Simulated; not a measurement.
Reactions of `CO[SiH2]OC`.

Isolated molecules relaxed with PBE0-D4/def2-TZVP; ΔE leaves out vibrations. CCSD(T)/CBS adds triple-zeta CCSD(T) − MP2 to the extrapolated MP2 energy (def2 sets, frozen cores). This one scheme is used for every species, atoms too. DFT in def2-TZVPP. B3LYP here is the variant with VWN-RPA as its local correlation; programs differ in this. Open shells (•) are unrestricted, without spin–orbit coupling. Bonds to Br, Ge are less sure, by a few kJ/mol each and by 10 to 20 or more in all where they break to atoms, as the def2 sets lack core-valence functions. Scalar relativity is left out up to krypton. One conformer a species, not always the lowest.

| reaction | CCSD(T)/CBS(def2) (kJ/mol) |
| --- | --- |
| `CO[SiH2]OC` + `C[S][GeH3]` → `CO[SiH2][S][GeH3]` + `COC` | 67 |
| `CO[SiH2]OC` → `C[Si](C)(O)O` | ? |
| `CO[SiH2]OC` + `O[SiH](O)O` → `CO[SiH2]O[SiH](O)O` + CH₃OH | -20 |
| `CO[SiH2]OC` + `[CH3]`• → `CO[SiH]OC`• + CH₄ | -45 |
| `CO[SiH2]OC` → `CO[SiH](C)O` | -107 |
| `CO[SiH2]OC` → `OCOC[SiH3]` | ? |
| `CO[SiH2]OC` + `CBBN` → `CO[SiH2]N` + `CBBOC` | 44 |
| `CO[SiH2]OC` → H• + `CO[SiH]OC`• | ? |
| `CO[SiH2]OC` + `O[SiH2][SiH2]Br` → `CO[SiH](Br)OC` + `O[SiH2][SiH3]` | -12 |
| `CO[SiH2]OC` + `[SiH3][O][GeH3]` → `CO[SiH2]O[SiH3]` + `C[O][GeH3]` | -3 |

**Question.** Fill in the missing values. (Best estimate.)

**Answer.** The program gave: `CO[SiH2]OC` → `C[Si](C)(O)O`: -210.2 kJ/mol; `CO[SiH2]OC` → `OCOC[SiH3]`: +253.1 kJ/mol; `CO[SiH2]OC` → H• + `CO[SiH]OC`•: +427.7 kJ/mol.

Largest T1 diagnostic: 0.014, for `CO[SiH]OC`•.

Wall-clock times of runs on species here (4 to 15 atoms): PBE0-D4/def2-TZVPP single point (22 runs), 0.25 to 13 s each on 2 to 4 threads, plus one NVIDIA H100 GPU for 4 of the runs; PBE0-D4/def2-TZVP vibrational analysis (15 runs), 1.7 s to 3.4 min each on 2 to 4 threads. They ran on various AMD EPYC, Arm Neoverse and Intel Xeon processors (where recorded). Some hosts and some GPUs were shared, and the program was a development build.
